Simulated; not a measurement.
Ideal-gas functions of CH$_{4}$FGaSi (`F[SiH]1[CH2][GaH]1`) at 298.15 K and 1 bar, from a frequency run at PBE0-D4/def2-TZVP.

Molar mass 132.85 g/mol, point group C1 (symmetry number 1), electronic degeneracy 1, moments of inertia 52.684, 260.453, 288.38 u Å². Harmonic wavenumbers (cm⁻¹, unscaled): 151, 199, 343, 361, 372, 431, 510, 634, 760, 786, 834, 845, 926, 1362, 1989, 2219, 3014, 3149.

Use S(trans) = R[1.5 ln M + 2.5 ln T − 1.1517]; rotational temperatures θ = 24.2544 K / I; S(rot) = R[ln(√π/σ · √(T³/θAθBθC)) + 1.5]; for each mode x = 1.438777 ν̃/T, S = R[x/(eˣ − 1) − ln(1 − e⁻ˣ)] and H = RT x/(eˣ − 1); 1 cm⁻¹ = 0.0119627 kJ/mol; R = 8.31446 J/(mol·K).

Problem. By hand: the entropy, in J/(mol·K).

Solution. Translation 169.8. Rotation: θ = 0.4604, 0.0931, 0.0841 K, giving 111.7. Vibration, mode by mode: 11.13, 8.96, 5.01, 4.68, 4.48, 3.58, 2.65, 1.65, 1.01, 0.92, 0.76, 0.73, 0.53, 0.09, 0.01, 0.00, 0.00, 0.00, in all 46.2. Electronic 0.0. Sum 327.7 J/(mol·K).

Problem. By hand: H − E and G − E in kJ/mol, counted from the electronic energy.

Solution. Zero-point energy ½ × 18885 × 0.0119627 = 113.0; thermal vibration 8.6; translation, rotation and pV give 4 RT = 9.9. H − E = 131.5 kJ/mol, and G − E = 131.5 − 298.15 × 327.7/1000 = 33.8 kJ/mol.

Vibration gives 14 % of the entropy. The sum counts one conformer and one mirror image; others add a mixing term.

Wall times of runs on this molecule (8 atoms): PBE0-D4/def2-TZVP relaxation, 2 min; PBE0-D4/def2-TZVP vibrational analysis, 2.9 min. They ran on 2 threads of Arm Neoverse V1. The hosts were shared, so the times are rough. The program was a development build.
